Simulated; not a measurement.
Start from `BN/C(C)=C\F` and change one atom or group (the configuration at the double bond changes too) to get `C/C(F)=C\F`.

PBE0-D4/def2-TZVP geometries, multiplicity 1. Each molecule was computed in one conformer, which needn't be the lowest.

```json
{"property": "LUMO energy (ωB97M-V/def2-TZVPP) / eV", "`BN/C(C)=C\\F`": "1.28"}
{"property": "size of the dipole moment (ωB97M-V/def2-TZVPP) / D", "`BN/C(C)=C\\F`": "1.42"}
{"property": "HOMO–LUMO gap (ωB97M-V/def2-TZVPP) / eV", "`BN/C(C)=C\\F`": "10.06"}
{"property": "HOMO energy (B3LYP/def2-TZVPP) / eV", "`BN/C(C)=C\\F`": "-6.43"}
{"property": "size of the dipole moment (B3LYP/def2-TZVPP) / D", "`BN/C(C)=C\\F`": "1.47"}
{"property": "HOMO energy (PBE/def2-TZVPP) / eV", "`BN/C(C)=C\\F`": "-5.55"}
```

Q: Give the same properties after the change, and the shifts. (Best estimate.)

A: Computed: 
```csv
property,`C/C(F)=C\F`,shift
LUMO energy (ωB97M-V/def2-TZVPP) / eV,2.71,1.43
size of the dipole moment (ωB97M-V/def2-TZVPP) / D,0.70,-0.72
HOMO–LUMO gap (ωB97M-V/def2-TZVPP) / eV,12.11,2.05
HOMO energy (B3LYP/def2-TZVPP) / eV,-6.94,-0.51
size of the dipole moment (B3LYP/def2-TZVPP) / D,0.70,-0.77
HOMO energy (PBE/def2-TZVPP) / eV,-5.81,-0.26
```

With PBE0 the HOMO falls by 0.50 eV and the LUMO rises by 1.13 eV, so the gap widens by about 1.63 eV. PBE moves the HOMO by -0.26 eV and ωB97M-V by -0.61 eV. Dipoles are sizes alone; their direction can turn.

B3LYP here is the variant with VWN-RPA as its local correlation; programs differ in this.

Positive LUMOs are unbound, so they and the gaps depend on the basis.

Wall-clock times of runs on species here (9 to 13 atoms): PBE0-D4/def2-TZVPP single point (2 runs), 2.6 to 2.8 s each on 2 to 4 threads; B97M-V/def2-TZVPP single point, 6.5 s on 2 threads; wB97M-V/def2-TZVPP single point (2 runs), 8 to 11 s each on 2 to 4 threads; PBE0-D4/def2-TZVP relaxation (2 runs), 16 to 25 s each on 2 to 4 threads; PBE0-D4/def2-TZVP vibrational analysis, 1.8 min on 2 threads. The processor was Arm Neoverse V2 (where recorded). Some hosts were shared, and the program was a development build.
